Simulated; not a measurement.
Consider the formal exchange of groups at a C–O bond: `O=COB(O)S` + `c1ccoc1` → `O=Cc1ccco1` + `OB(O)S`.

Gas-phase electronic energies from the program, PBE0-D4/def2-TZVP geometries. CCSD(T)/CBS is the MP2 limit (def2-TZVPP, def2-QZVPP) plus CCSD(T) − MP2 in def2-TZVPP, frozen cores. DFT in def2-TZVPP. One conformer a species, not always the lowest.

```
     species  RPA@PBE/def2-TZVPP energy (Eh)
 `O=COB(O)S`                      -688.37732
   `c1ccoc1`                      -230.02171
`O=Cc1ccco1`                      -343.32898
    `OB(O)S`                      -575.06537
```

Q: Work out ΔE.

A: ΔE = (-343.32898) + (-575.06537) − (-688.37732) − (-230.02171) = 0.00468 Eh = +0.13 eV. CCSD(T)/CBS gives +0.10 eV.

Largest T1 diagnostic among the species: 0.015.

From BLYP to BHLYP (50 % exact exchange), in def2-TZVPP and without D4, ΔE moves by +0.07 eV. In def2-TZVPP, CCSD(T) changes the Hartree–Fock value by −0.05 eV (the triples alone add −0.01 eV) and MP2 changes it by −0.11 eV. At CCSD(T), def2-SVP lies +0.11 eV from the extrapolated value and def2-TZVPP +0.02 eV.

Wall times of runs on species here (7 to 11 atoms): PBE0-D4/def2-TZVPP single point (4 runs), 2.7 to 6 s each; PBE0-D4/def2-TZVP vibrational analysis (4 runs), 88 s to 4.6 min each. They ran on 2 to 4 threads of Arm Neoverse V1 (where recorded). Some hosts were shared with other jobs. The program was a development build.
